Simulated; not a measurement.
`[SiH3][SiH]1CBC1` → `BC(=C)[SiH2][SiH3]`  (isomerisation)

Isolated molecules relaxed with PBE0-D4/def2-TZVP; ΔE leaves out vibrations. CCSD(T)/CBS is the MP2 limit (def2-TZVPP, def2-QZVPP) plus CCSD(T) − MP2 in def2-TZVPP, frozen cores. Functionals use def2-TZVPP. Each species was taken in one conformer, which may not be the lowest.

`[SiH3][SiH]1CBC1`:

Z-matrix (Å, degrees):
```
Si
C 1 1.927
B 1 2.182 2 43.8
Si 1 2.332 2 117.7 3 90.5
C 1 1.927 2 81.4 3 -26.3
H 1 1.487 2 112.6 3 -137.3
H 2 1.085 1 125.0 3 -119.2
H 2 1.094 1 100.3 3 115.5
H 3 1.199 1 126.8 2 109.6
H 4 1.488 1 110.5 2 72.2
H 4 1.488 1 110.5 2 -167.8
H 4 1.487 1 109.6 2 -47.8
H 5 1.094 1 100.3 2 -89.2
H 5 1.085 1 125.0 2 145.5
```

`BC(=C)[SiH2][SiH3]`:

```xyz
14

B     1.798    0.173    0.954
C     0.417   -0.508    0.867
C    -0.192   -0.838    2.020
Si   -0.412   -0.816   -0.783
Si   -0.974    1.220   -1.794
H     2.311    0.315    2.029
H     2.370    0.568   -0.021
H     0.283   -0.642    2.979
H    -1.174   -1.306    2.062
H    -1.643   -1.635   -0.592
H     0.513   -1.560   -1.683
H    -1.975    1.942   -0.962
H     0.232    2.082   -1.927
H    -1.553    1.003   -3.148
```

Problem. Is it downhill or uphill in electronic energy at CCSD(T)/CBS, and by how much? (An estimate is asked.)

Solution. The calculation gave: Uphill: ΔE = +93.6 kJ/mol.

Problem. What do these levels give: PBE-D4, ωB97M-V, PBE, r2SCAN, PBE0, MP2/def2-TZVPP, SCS-MP2/def2-TZVPP, MP2/def2-QZVPP, SCS-MP2/def2-QZVPP, HF/CBS(def2), MP2/CBS(def2), CCSD/CBS(def2)? (Estimate.)

Solution. The program gave: PBE-D4 111.9, ωB97M-V 102.1, PBE 111.0, r2SCAN 110.3, PBE0 114.6, MP2/def2-TZVPP 103.3, SCS-MP2/def2-TZVPP 85.1, MP2/def2-QZVPP 105.4, SCS-MP2/def2-QZVPP 87.1, HF/CBS(def2) 43.6, MP2/CBS(def2) 107.1, CCSD/CBS(def2) 90.1 kJ/mol.

Largest T1 diagnostic among the species: 0.013.

In def2-TZVPP, CCSD(T) changes the Hartree–Fock value by +46.2 kJ/mol (the triples alone add +3.5 kJ/mol) and MP2 changes it by +59.7 kJ/mol. From PBE to PBE0 (25 % exact exchange), in def2-TZVPP and without D4, ΔE moves by +3.5 kJ/mol.

Wall times of runs on species here (14 atoms): PBE-D4/def2-TZVPP single point (2 runs), 3.9 to 4.2 s each; PBE0-D4/def2-TZVPP single point (2 runs), 4.8 to 5.5 s each; wB97M-V/def2-TZVPP single point (2 runs), 18 to 21 s each; PBE0-D4/def2-TZVP relaxation (2 runs), 44 to 49 s each; MP2/def2-QZVPP single point (2 runs), 39 to 57 s each; CCSD(T)/def2-TZVPP single point (2 runs), 17 min each. They ran on 4 threads of Arm Neoverse V1. The hosts were shared with other jobs. The program was a development build.
